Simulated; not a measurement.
Results of a calculation; reference values are marked as such.
Species: As II. Configuration: [Ar] 3d10 4s2 4p2 (the NIST ground configuration).

Level of theory: Dirac Kohn-Sham, LDA (Slater exchange, Perdew-Wang correlation), spin-unpolarised, spherical densities, point nucleus; open shells fill j = l - 1/2 first (a radial shooting solver on a logarithmic mesh with Libxc functionals).

Energy parts (Ry):
| part | energy |
|---|---|
| total | -4515.09788 |
| kinetic | 4615.39412 |
| electron-nucleus | -10883.38373 |
| Hartree | 1913.55399 |
| exchange-correlation | -160.66226 |

Orbitals (lengths in bohr, moments of r in powers of bohr; <r^-3> diverges for s and p1/2; r(max) is where P^2 peaks; r(90%) holds 90 % of the orbital's charge):
orbital  occ.  eigenvalue (Ry)   r(max)  <r^-3>  r(90%)       <r^4>
1s1/2       2        -860.2867  0.02977       -  0.0814  0.00002008
2s1/2       2        -109.7592   0.1704       -   0.314    0.004092
2p1/2       2        -98.24095   0.1342       -   0.286    0.002846
2p3/2       4        -95.55905   0.1373    1063   0.291    0.003051
3s1/2       2        -14.63030   0.5223       -   0.896      0.2762
3p1/2       2        -10.75963   0.5153       -   0.938      0.3325
3p3/2       4        -10.38945   0.5239   147.8   0.954      0.3564
3d3/2       4         -3.74271   0.4734   17.33    1.13      0.7768
3d5/2       6         -3.68896   0.4762   16.81    1.14      0.7997
4s1/2       2         -1.72648    1.588       -    2.79       25.76
4p1/2       2         -1.00562    1.871       -    3.47       61.70
4p3/2       0         -0.98034    1.905   10.15    3.53       65.80

The highest occupied level is 4p1/2 at -13.682 eV. For comparison, the ionisation energy in NIST's Atomic Spectra Database is 18.589 eV (measured). In exact Kohn-Sham theory the highest level is minus the ionisation energy, but local and semilocal functionals leave it too shallow, through self-interaction and a potential that decays too fast; potentials with the right tail come closer. Summed over all electrons, <r^2> = 29.75 bohr^2, which gives a Langevin (diamagnetic) susceptibility term of -23.6 x 10^-6 cm^3/mol. The density falls to 0.001 e/bohr^3 at r = 3.94 bohr.

Beside tabulated values, note that spin-unpolarised runs miss the spin-polarisation part of the exchange energy of open shells.

Run time: the calculation behind this took 0.11 s of wall time on one thread (processor not recorded).
